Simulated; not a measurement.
Neutral rutherfordium, 104 electrons, occupied as [Rn] 5f14 6d2 7s2 (the NIST ground configuration). Calculated with a radial shooting solver on a logarithmic mesh with Libxc functionals: scalar-relativistic Kohn-Sham, PBEsol, spin-polarised, spherical densities, point nucleus; open shells are filled with parallel spins first (spin-orbit coupling, left out, can overturn this in heavy ions); hard spherical wall at 6 bohr.

Local quantities along the radius. ELF = 1/(1 + alpha^2) is the electron localisation function; alpha = (tau - tau_W)/tau_unif compares the Pauli kinetic energy density with that of the uniform gas (summed over spins); r v_xc is r times the local exchange-correlation potential of spin up (hartree bohr); -r V(r) is the screened charge that the Kohn-Sham potential of spin up presents (atomic units); 4 pi r^2 rho is in e/bohr. tau is taken from the large components.

r (bohr),ELF,alpha,r v_xc,-r V(r),4 pi r^2 rho
0.0007584,1.000,0.01543,-0.1548,103.4,32.85
0.000883,1.000,0.01699,-0.1666,103.3,38.96
0.00102,1.000,0.01875,-0.1794,103.2,45.61
0.001187,1.000,0.02099,-0.1945,103.1,53.59
0.001382,0.999,0.02376,-0.2114,102.9,62.59
0.001609,0.999,0.02722,-0.2299,102.7,72.59
0.001858,0.999,0.03137,-0.2491,102.5,82.92
0.002163,0.999,0.03700,-0.2708,102.3,94.56
0.002518,0.998,0.04442,-0.2940,102.0,106.7
0.002908,0.997,0.05384,-0.3170,101.7,118.2
0.003386,0.995,0.06743,-0.3419,101.3,130.0
0.003941,0.993,0.08665,-0.3672,100.9,140.5
0.004552,0.987,0.1128,-0.3909,100.4,148.8
0.005299,0.977,0.1534,-0.4149,99.86,154.9
0.006169,0.956,0.2151,-0.4371,99.23,157.7
0.007182,0.912,0.3103,-0.4567,98.51,157.0
0.008294,0.833,0.4474,-0.4725,97.75,153.2
0.009655,0.697,0.6596,-0.4862,96.83,146.8
0.01124,0.530,0.9421,-0.4981,95.80,140.1
0.01298,0.401,1.223,-0.5102,94.70,135.6
0.01511,0.337,1.404,-0.5304,93.41,135.6
0.01759,0.355,1.349,-0.5675,91.97,142.8
0.02032,0.442,1.123,-0.6219,90.45,156.6
0.02365,0.577,0.8568,-0.6918,88.68,176.5
0.02754,0.692,0.6677,-0.7621,86.72,196.7
0.03206,0.748,0.5811,-0.8223,84.54,210.2
0.03702,0.738,0.5961,-0.8629,82.27,211.8
0.0431,0.650,0.7343,-0.8849,79.67,200.7
0.05017,0.491,1.018,-0.8898,76.82,182.8
0.05795,0.369,1.309,-0.8969,73.91,169.9
0.06746,0.365,1.320,-0.9444,70.63,170.7
0.07853,0.492,1.016,-1.046,67.14,186.6
0.0907,0.636,0.7561,-1.149,63.64,204.3
0.1056,0.699,0.6566,-1.222,59.75,208.1
0.1229,0.631,0.7650,-1.235,55.69,188.4
0.1431,0.442,1.123,-1.200,51.49,157.2
0.1653,0.328,1.432,-1.188,47.41,138.6
0.1924,0.419,1.179,-1.290,43.12,142.4
0.224,0.617,0.7880,-1.428,38.81,156.5
0.2587,0.707,0.6434,-1.508,34.82,155.4
0.3011,0.659,0.7186,-1.484,30.76,128.6
0.3506,0.459,1.085,-1.368,26.91,90.89
0.4048,0.297,1.540,-1.262,23.44,66.23
0.4713,0.375,1.291,-1.312,20.03,58.83
0.5487,0.581,0.8493,-1.419,16.82,59.69
0.6388,0.640,0.7497,-1.475,13.82,56.35
0.7377,0.585,0.8423,-1.459,11.26,47.32
0.8588,0.501,0.9984,-1.401,8.934,36.15
0.9998,0.464,1.074,-1.344,7.011,26.88
1.155,0.480,1.040,-1.299,5.538,20.16
1.344,0.498,1.005,-1.244,4.298,14.37
1.565,0.462,1.079,-1.168,3.325,9.604
1.807,0.376,1.289,-1.083,2.603,6.228
2.104,0.289,1.570,-1.000,2.015,3.930
2.449,0.276,1.618,-0.9514,1.588,2.637
2.851,0.355,1.347,-0.9275,1.286,1.887
3.293,0.456,1.093,-0.8991,1.078,1.356
3.833,0.477,1.048,-0.8286,0.8943,0.8448
4.463,0.345,1.378,-0.6120,0.6268,0.4005
5.154,0.113,2.796,-0.4903,0.4915,0.1138

On this mesh the ELF has minima near r = 0.015, 0.067, 0.17, 0.40, 2.4 bohr, which separate the shells, and maxima near 0.032 (0.75), 0.11 (0.70), 0.26 (0.71), 0.64 (0.64), 1.3 (0.50), 3.8 (0.48).

Self-consistent cycle (total energy in hartree, residual of the potential): 1: -38512.44246, 2e+01; 2: -38518.16659, 9e+00; 3: -38516.76438, 2e+00; 4: -38515.91909, 2e-01; 5: -38515.92905, 5e-02; 6: -38515.93392, 8e-03; 7: -38515.93463, 2e-03; 8: -38515.93463, 4e-04; 9: -38515.93465, 3e-04; 10: -38515.93465, 8e-05; 11: -38515.93465, 3e-06; 12: -38515.93465, 2e-07; 13: -38515.93465, 9e-08; 14: -38515.93465, 5e-08; 15: -38515.93465, 1e-09.

Timing: the calculation behind this needed 0.55 s on one thread of Arm Neoverse N1. The host was shared, so the time is rough.
